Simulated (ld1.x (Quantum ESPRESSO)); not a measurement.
# PBE ultrasoft dataset for Lr, fully relativistic all-electron reference.

```
Element                 : Lr
Generator               : ld1.x (Quantum ESPRESSO) 7.5
Type                    : ultrasoft
Functional              : PBE
Relativity              : fully relativistic
Frozen core             : [Xe] 4f14 5d10 5f14
Valence charge          : 11
Reference configuration : 6s2 6p6 6d1 7s2 7p0
Partial waves           : 6s (bound): rcut 1.80, rcutus 2.20 bohr; 7s (bound): rcut 1.80, rcutus 2.20 bohr; 6p (bound): rcut 2.00, rcutus 2.45 bohr; 7p (bound, empty): rcut 2.00, rcutus 2.45 bohr; 6d (bound): rcut 2.85, rcutus 3.45 bohr; 6d channel at 0.25 Ry: rcut 2.85, rcutus 3.45 bohr
Local potential         : all-electron potential smoothed inside 1.90 bohr (lloc = -2)
Core correction         : a·sin(br)/r model core inside 1.35 bohr
Augmentation charge     : built from norm-conserving waves at rcut, not smoothed further
```

Open shells are filled in proportion to 2j + 1 (rel_dist='average').

All-electron outer shells of the reference configuration (PBE, scalar-relativistic, ld1.x):

```csv
shell,level (eV),outermost node (bohr),outermost maximum (bohr)
5d,-157.98,0.36,0.64
6s,-71.00,0.62,1.07
6p,-29.77,0.72,1.32
5f,-11.69,0.35,0.76
7s,-5.19,1.40,2.90
6d,-1.30,0.86,2.12
7p,-1.11,1.86,4.55
```

Calculated quality:

| Property | Result |
| --- | --- |
| Configuration tests | test run stopped at test 5 of 7 (negative rho), 1 before it not solved; not counted: 6s2 6p6 6d0 7s0 7p0 (solver errors, printed error -505 eV) |
| Lowest eigenvalue of the overlap operator | -0.53 (s channel); it is negative, so in a basis up to 400 Ry S is not positive definite and the file is unfit for use |

A Bessel basis up to 400 Ry misses an occupied level by 0.49 Ry, so cutoffs and ghosts were not judged. Its overlap operator is not positive definite in a basis up to 400 Ry (lowest eigenvalue s -0.53, p3/2 -0.09), so the file is unfit for use: the generalised eigenproblem breaks down once the basis is large enough, and its test numbers describe a broken file. The potential misses its own reference levels by up to 1.2 eV, so it is not fit for use.

Generation and tests took about 5.4 s on one core of a shared server CPU.
